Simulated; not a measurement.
# MP2, SCS-MP2 and SOS-MP2 from spin components

System: C2H4N3 (SMILES c1n[nH]c[nH+]1), charge +1, singlet, geometry from GFN2-xTB. Level: the program with MP2/cc-pVDZ. Sums are taken with unrounded values, so a last digit can differ.

The input:
Input:
```yaml
crystal:
  periodic: [false, false, false]
  atoms:
    - {symbol: C, position_ang: [-0.72438958, -0.87288884, -0.09129060]}
    - {symbol: N, position_ang: [0.55762667, -1.03705194, -0.15259445]}
    - {symbol: N, position_ang: [1.09045631, 0.16973986, -0.01179850]}
    - {symbol: C, position_ang: [0.15167649, 1.09037013, 0.13747465]}
    - {symbol: N, position_ang: [-1.01674140, 0.44847481, 0.09012567]}
    - {symbol: H, position_ang: [-1.44403652, -1.66418423, -0.17208821]}
    - {symbol: H, position_ang: [2.10037297, 0.28380633, -0.02835101]}
    - {symbol: H, position_ang: [0.29970022, 2.14638776, 0.27058309]}
    - {symbol: H, position_ang: [-1.93914925, 0.86096327, 0.17262278]}
basis:
  gaussian:
    orbitals: cc-pVDZ
total_charge: 1
magnetization: {spin_polarized: false}
correlation: {method: mp2}
```

It gave an SCF energy of -241.185678 Eh, a same-spin correlation energy of -0.198605 Eh and an opposite-spin one of -0.539992 Eh.

Work out the MP2, SCS-MP2 (6/5 and 1/3) and SOS-MP2 (1.3 and 0) correlation and total energies.

MP2: -0.539992 + (-0.198605) = -0.738597 Eh, total -241.924275 Eh, as the program printed. SCS-MP2: 1.2 × (-0.539992) + (-0.198605)/3 = -0.714192 Eh, total -241.899870 Eh. SOS-MP2: 1.3 × (-0.539992) = -0.701989 Eh, total -241.887668 Eh. Opposite spins carry 73 % of the MP2 correlation; same-spin pairs are already kept apart by exchange.
